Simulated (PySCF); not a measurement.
## Badger's rule along the sixth-period p block: bonds to In

r²SCAN in PySCF with def2-SVP on every atom (core potentials on In, Tl, Pb, Bi, At), for the lowest determinant that a PBE0 search found; no spin–orbit coupling. Badger's rule says that Re = d + c·k^(−1/3) for bonds between atoms of fixed rows.

```
molecule  state (unpaired electrons)  Re (Å)  k (mdyn/Å)
    InAt      singlet (closed shell)   2.872        1.04
    InPb         quartet (σ ↑, π ↑↑)   2.906           ?
    InBi              triplet (π ↑↑)   3.032           ?
    TlIn          triplet (σ ↑, π ↑)   3.094       0.406
```

Task: Fix c and d from InAt and TlIn.

Result: c = (3.094 − 2.872)/(0.406^(−1/3) − 1.04^(−1/3)) = 0.611, d = 2.872 − c·1.04^(−1/3) = 2.269 Å.

Task: Predict k of the others and set the computed values beside them.

Result: 

```csv
molecule,k by the rule,k computed,difference (%)
InPb,0.882,0.714,23
InBi,0.513,0.674,-24
```

The rule misses by 24 % on average; it knows nothing of spin state or of how ionic a bond is, and both change along this series.

These are scalar-relativistic numbers at best; spin–orbit coupling would shift them, the dissociation energy most. States were picked by a PBE0 search and need not be the measured ground states.
